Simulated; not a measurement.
Isolated molecules relaxed with PBE0-D4/def2-TZVP; ΔE leaves out vibrations. CCSD(T)/CBS is the MP2 limit (def2-TZVPP, def2-QZVPP) plus CCSD(T) − MP2 in def2-TZVPP, frozen cores. Functionals use def2-TZVPP. B3LYP here is the variant with VWN-RPA as its local correlation; programs differ in this. Each species was taken in one conformer, which may not be the lowest.

Consider the formal exchange of groups at the Si–C bond: `O[SiH2]C(F)F` + `FBSCF` → `O[SiH2]SBF` + `FCC(F)F`.

**Question.** Is it downhill or uphill in electronic energy at CCSD(T)/CBS, and by how much? (An estimate is asked.)

**Answer.** The calculation gave: Downhill: ΔE = -119.8 kJ/mol.

**Question.** What do these levels give: PBE-D4, B3LYP-D4, ωB97X-V, ωB97M-V, r2SCAN, PBE0, B3LYP, HF/def2-TZVPP, CCSD/def2-TZVPP, HF/def2-QZVPP, SCS-MP2/def2-QZVPP, CCSD/CBS(def2)? (Best estimate.)

**Answer.** Computed: PBE-D4 -109.4, B3LYP-D4 -111.1, ωB97X-V -116.6, ωB97M-V -117.2, r2SCAN -118.0, PBE0 -118.8, B3LYP -110.1, HF/def2-TZVPP -129.8, CCSD/def2-TZVPP -122.7, HF/def2-QZVPP -129.3, SCS-MP2/def2-QZVPP -121.3, CCSD/CBS(def2) -121.2 kJ/mol.

Largest T1 diagnostic among the species: 0.013.

In def2-TZVPP, CCSD(T) changes the Hartree–Fock value by +8.5 kJ/mol (the triples alone add +1.4 kJ/mol) and MP2 changes it by +3.8 kJ/mol. From PBE to PBE0 (25 % exact exchange), in def2-TZVPP and without D4, ΔE moves by −10.0 kJ/mol.

Wall times of runs on species here (8 to 9 atoms): PBE-D4/def2-TZVPP single point (4 runs), 0.7 to 3.1 s each on 2 to 4 threads; PBE0-D4/def2-TZVP vibrational analysis (2 runs), 59 s to 2.3 min each on 2 threads. They ran on various AMD EPYC, Arm Neoverse and Intel Xeon processors (where recorded). Some hosts were shared with other jobs. The program was a development build.
